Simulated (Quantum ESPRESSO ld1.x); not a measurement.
Species: Es3+. Configuration: [Rn] 5f10. Calculated with ld1.x of Quantum ESPRESSO 7.5: Dirac Kohn-Sham, BLYP, spin-unpolarised, spherical densities, point nucleus; open shells fill j = l - 1/2 first.

X-ray form factor f0, the Fourier transform of the density (f0(0) = 96):

| sin(theta)/lambda (1/angstrom) | f0 (electrons) |
|---|---|
| 0.05 | 95.114 |
| 0.1 | 92.604 |
| 0.15 | 88.864 |
| 0.2 | 84.391 |
| 0.25 | 79.653 |
| 0.3 | 74.993 |
| 0.4 | 66.616 |
| 0.5 | 59.737 |
| 0.6 | 54.101 |
| 0.8 | 45.352 |
| 1 | 38.818 |
| 1.25 | 32.560 |
| 1.5 | 27.537 |
| 2 | 20.042 |

Time and hardware: the run behind this needed 1.6 s of wall time on one thread of Intel Xeon at 2.6 GHz. The host was shared with other jobs.
